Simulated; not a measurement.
Trend from F3+ to At3+: ionisation energy by Delta-SCF between NIST ground configurations, and size. Calculated with a radial shooting solver on a logarithmic mesh with Libxc functionals: scalar-relativistic Kohn-Sham, PBE, spin-polarised, spherical densities, finite nucleus; open shells are filled with parallel spins first (spin-orbit coupling, left out, can overturn this in heavy ions); Fermi nuclear charge, rms radius of each element as measured or else 0.836 A^(1/3) + 0.57 fm.

[
 {"species": "F3+", "configuration": "[He] 2s2 2p2", "configuration of the ion": "[He] 2s2 2p1", "IE (eV)": "87.823", "NIST (eV)": "87.18", "kind": "semi-emp.", "outermost": "2s", "<r> outermost (bohr)": "0.887"},
 {"species": "Cl3+", "configuration": "[Ne] 3s2 3p2", "configuration of the ion": "[Ne] 3s2 3p1", "IE (eV)": "53.303", "NIST (eV)": "53.2", "kind": "semi-emp.", "outermost": "3p", "<r> outermost (bohr)": "1.51"},
 {"species": "Br3+", "configuration": "[Ar] 3d10 4s2 4p2", "configuration of the ion": "[Ar] 3d10 4s2 4p1", "IE (eV)": "46.911", "NIST (eV)": "47.78", "kind": "exp.", "outermost": "4p", "<r> outermost (bohr)": "1.76"},
 {"species": "I3+", "configuration": "[Kr] 4d10 5s2 5p2", "configuration of the ion": "[Kr] 4d10 5s2 5p1", "IE (eV)": "40.139", "NIST (eV)": "40.36", "kind": "exp.", "outermost": "5p", "<r> outermost (bohr)": "2.11"},
 {"species": "At3+", "configuration": "[Hg] 6p2", "configuration of the ion": "[Hg] 6p1", "IE (eV)": "37.767", "NIST (eV)": "39.650", "kind": "semi-emp.", "outermost": "6p", "<r> outermost (bohr)": "2.25"}
]

Reference values: NIST Atomic Spectra Database (exp. = measured, semi-emp. = semi-empirical, theory = theoretical value adopted there). Open shells are spherical and high-spin; term and fine-structure splittings are not resolved. Spin-orbit splitting is averaged out at the scalar-relativistic level.

Time and hardware: 10 timed runs behind this took 0.06 to 0.29 s of wall time each (median 0.15 s), on one thread (processor not recorded).
